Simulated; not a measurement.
The hassium ion Hs4+, configuration [Xe] 4f14 5d10 5f14 6s1.75 6p6 6d4 7d0.25 (fractional occupations, a model configuration). Calculated with a radial shooting solver on a logarithmic mesh with Libxc functionals: scalar-relativistic Kohn-Sham, PBE, spin-polarised, spherical densities, finite nucleus; open shells are filled with parallel spins first (spin-orbit coupling, left out, can overturn this in heavy ions); Fermi nuclear charge, rms radius 5.97 fm (estimated from 0.836 A^(1/3) + 0.57 fm).

Normalised radial functions P(r) = r R(r), r in bohr:

r            6p up  5f down  6d down
0.0006411   0.0025   0.0000   0.0000
0.00089     0.0041   0.0000   0.0000
0.001226    0.0067   0.0000   0.0000
0.001701    0.0111   0.0000   0.0001
0.002343    0.0179   0.0000   0.0002
0.003227    0.0286   0.0000   0.0005
0.004479    0.0456   0.0000   0.0011
0.006168    0.0703   0.0001   0.0025
0.008563    0.1057   0.0003   0.0057
0.01179     0.1489   0.0008   0.0124
0.01637     0.1938   0.0025   0.0263
0.02254     0.2172   0.0074   0.0519
0.03104     0.1850   0.0206   0.0944
0.0431      0.0590   0.0551   0.1540
0.05935    -0.1395   0.1308   0.2055
0.08239    -0.2893   0.2785   0.1951
0.1135     -0.1842   0.4891   0.0616
0.1562      0.1817   0.6743  -0.1658
0.2169      0.4015   0.6233  -0.2884
0.2987      0.0320   0.1552  -0.0805
0.4146     -0.5323  -0.6176   0.3209
0.571      -0.3500  -1.1739   0.3939
0.7864      0.5037  -1.1782  -0.0572
1.092       1.0570  -0.7733  -0.6486
1.503       0.8617  -0.3529  -0.8749
2.087       0.3729  -0.1039  -0.6806
2.874       0.0853  -0.0187  -0.3316
3.99        0.0081  -0.0015  -0.0871
5.494       0.0003  0.0000  -0.0111
7.566       0.0000  0.0000  -0.0005
10.5        0.0000  0.0000  0.0000

6p up: eigenvalue -92.717 eV, 4 radial nodes at r = 0.0478, 0.135, 0.304, 0.658 bohr, <r> = 1.27 bohr, 90 % of the charge inside 1.81 bohr. 5f down: eigenvalue -88.281 eV, 1 radial node at r = 0.321 bohr, <r> = 0.793 bohr, 90 % of the charge inside 1.21 bohr. 6d down (empty): eigenvalue -43.967 eV, 3 radial nodes at r = 0.124, 0.319, 0.763 bohr, <r> = 1.74 bohr, 90 % of the charge inside 2.54 bohr.

Time and hardware: the calculation behind this needed 0.35 s of wall time on one thread of Arm Neoverse V2. The host was shared, so the time is rough.
